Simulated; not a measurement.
AlClFH₃Si (`[F][AlH][SiH2]Cl`). Total charge 0; spin multiplicity 1.

Z-matrix (Å, degrees):
```
Si
Al 1 2.455
Cl 1 2.073 2 107.8
H 1 1.488 2 113.3 3 -118.6
H 1 1.488 2 113.3 3 118.6
F 2 1.652 1 116.0 3 -179.6
H 2 1.578 1 126.4 3 0.3
```

(1) List the harmonic frequencies (cm⁻¹, unscaled) at PBE0-D4/def2-TZVP. (Estimate.)

(2) Is this a minimum?

(3) Give the ideal-gas thermochemistry at 298.15 K and 1 bar (rigid rotor, harmonic oscillator; point group Cs, symmetry number 1).

Answers

(1) The calculation gave: 23, 84, 170, 326, 399, 489, 534, 635, 687, 787, 840, 931, 1952, 2207, 2217.

(2) Yes, all 15 modes are real.

(3) Zero-point energy 73.5 kJ/mol; H(298) − E = 93.5 kJ/mol; entropy 355.3 J/(mol·K), of which translation 167.8, rotation 115.0, vibration 72.5; G(298) − E = -12.4 kJ/mol. Modes under 100 cm⁻¹ are hindered rotations or soft bends, so the harmonic entropy is rough.

Wall times of runs on this molecule (7 atoms): PBE0-D4/def2-TZVP relaxation, 40 s; PBE0-D4/def2-TZVP vibrational analysis, 58 s. They ran on 2 threads of Intel Xeon 6975P-C. The hosts were shared, and the program was a development build.
